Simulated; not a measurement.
Methyldiphenylsulfonium hydroxide (C13H14OS), relaxed as a singlet with RKS PBE0-D4/def2-SVP, starting from the GFN2-xTB geometry. Force threshold 0.03 eV/Å.

Start:

Cartesian coordinates in Å:
```
C -0.700 -1.644 1.813
S 0.819 -0.901 1.155
C 0.190 -1.227 -0.615
C -0.950 -0.699 -1.199
C -1.287 -1.027 -2.501
C -0.483 -1.885 -3.233
C 0.656 -2.419 -2.658
C 0.986 -2.087 -1.355
C 0.431 0.848 0.980
C 1.015 1.544 -0.066
C 0.751 2.894 -0.219
C -0.090 3.542 0.671
C -0.657 2.842 1.722
C -0.392 1.493 1.885
H -1.553 -1.079 1.459
H -0.630 -1.643 2.893
H -0.741 -2.658 1.429
H -1.581 -0.017 -0.643
H -2.177 -0.609 -2.949
H -0.745 -2.134 -4.252
H 1.288 -3.089 -3.224
H 1.875 -2.497 -0.894
H 1.665 1.027 -0.755
H 1.204 3.439 -1.034
H -0.296 4.595 0.550
H -1.305 3.347 2.424
H -0.799 0.948 2.721
O 1.296 -0.592 2.934
H 2.211 -0.314 2.960
```

Question: Estimate the energy that the relaxation releases and the steps that it takes.

Answer: 0.15 eV, in 16 steps; 4 min on 4 threads of Arm Neoverse V1 on a shared host. The force fell under the threshold at step 9, but the optimiser went on. No frequencies were taken in this run, so the end may be a saddle point.

Question: Does the start keep its bonding?

Answer: By distances, no bond broke or formed. The bond that changes most is S2–O28, from 1.87 to 1.94 Å (atoms count from 1).

Question: Predict the relaxed structure.

Answer: 
```tsv
atom	x (Å)	y (Å)	z (Å)
C1	-0.6977	-1.7592	1.8063
S2	0.7549	-0.8940	1.1621
C3	0.1840	-1.2210	-0.6421
C4	-0.9917	-0.7440	-1.2270
C5	-1.3190	-1.1018	-2.5325
C6	-0.4693	-1.9343	-3.2652
C7	0.7055	-2.4087	-2.6872
C8	1.0276	-2.0511	-1.3755
C9	0.4271	0.8703	0.9910
C10	0.9763	1.5402	-0.1021
C11	0.7625	2.9094	-0.2452
C12	-0.0183	3.5984	0.6811
C13	-0.5618	2.9184	1.7707
C14	-0.3245	1.5567	1.9427
H15	-1.5541	-1.0716	1.7902
H16	-0.4458	-2.0487	2.8296
H17	-0.8951	-2.6135	1.1486
H18	-1.6525	-0.0743	-0.6672
H19	-2.2400	-0.7264	-2.9867
H20	-0.7257	-2.2101	-4.2911
H21	1.3750	-3.0572	-3.2584
H22	1.9493	-2.4207	-0.9127
H23	1.5592	0.9941	-0.8465
H24	1.2040	3.4367	-1.0941
H25	-0.1951	4.6696	0.5593
H26	-1.1620	3.4558	2.5088
H27	-0.6617	1.0245	2.8322
O28	1.0805	-0.5667	3.0430
H29	1.9084	-0.0709	3.0680
```
Bond lengths: 12 × C–C 1.39 to 1.40 Å; 3 × C–S 1.80 to 1.92 Å; 1 × O–S 1.94 Å; 13 × C–H 1.09 to 1.10 Å; 1 × H–O 0.97 Å.
